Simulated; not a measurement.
Program: an electronic-structure code.

Input:

```yaml
crystal:
  periodic: [false, false, false]
  atoms:
    - { symbol: Ge, position_ang: [-0.100757, -0.196231, 0.216967] }
    - { symbol: Ge, position_ang: [-0.040684, -0.207012, 2.669775] }
    - { symbol: H, position_ang: [-0.821058, -1.481296, 3.084049] }
    - { symbol: H, position_ang: [1.427584, -0.26719, 3.126384] }
    - { symbol: H, position_ang: [-0.78155, 1.061006, 3.143512] }
    - { symbol: Cl, position_ang: [1.689893, -0.935977, -0.757586] }
    - { symbol: Cl, position_ang: [-0.436501, 1.854917, -0.586255] }
    - { symbol: Cl, position_ang: [-1.774591, -1.34324, -0.570621] }
    - { symbol: F, position_ang: [1.632219, 1.994961, 1.541955] }
    - { symbol: H, position_ang: [1.057044, 2.308764, 0.85232] }
basis:
  gaussian: { orbitals: def2-SVP }
hamiltonian:
  xc: pbe
neb:
  order_check: false
  images: 5
  f_tol: 0.03
  max_iterations: 6
  final_atoms:
    - { symbol: Ge, position_ang: [0.77612608, 0.1771087, -0.93290398] }
    - { symbol: Ge, position_ang: [-0.37254788, 0.39865546, 3.50402459] }
    - { symbol: H, position_ang: [-1.77171498, -0.24827104, 3.35469909] }
    - { symbol: H, position_ang: [0.7066965, -0.70793001, 3.57409315] }
    - { symbol: H, position_ang: [-0.33339889, 1.24196651, 4.80415725] }
    - { symbol: Cl, position_ang: [1.71829719, -0.26734116, -2.80308973] }
    - { symbol: Cl, position_ang: [-0.77327886, 1.63110923, -1.18033657] }
    - { symbol: Cl, position_ang: [0.02032138, -1.60669769, -0.01663133] }
    - { symbol: F, position_ang: [1.97871799, 0.85012541, 0.12543452] }
    - { symbol: H, position_ang: [-0.09761953, 1.31997659, 2.29105301] }
  initial_path: idpp
  optimiser: bfgs
```

Run as:

```bash
$ dft run input.yaml --threads 4 --pin off --max-ram 5120MiB --backend cpu --events-out ev --progress --plain --runs-dir out
```

Q: What happens when this is run?

A: The program refused the input.

```
Error: YAML parse error: error: line 35 column 14: unknown variant `bfgs`, expected one of quadratic_models, fire, lbfgs
  --> <input>:35:14
   |
33 |     - { symbol: H, position_ang: [-0.09761953, 1.31997659, 2.29105301] }
34 |   initial_path: idpp
35 |   optimiser: bfgs
   |              ^ unknown variant `bfgs`, expected one of quadratic_models, fire, lbfgs
```

The PBE/def2-SVP path search behind this (10 atoms in its input) lasted 0.03 s of wall time on 4 threads of Arm Neoverse V2. The host was shared, so the time is rough. The program was a development build.
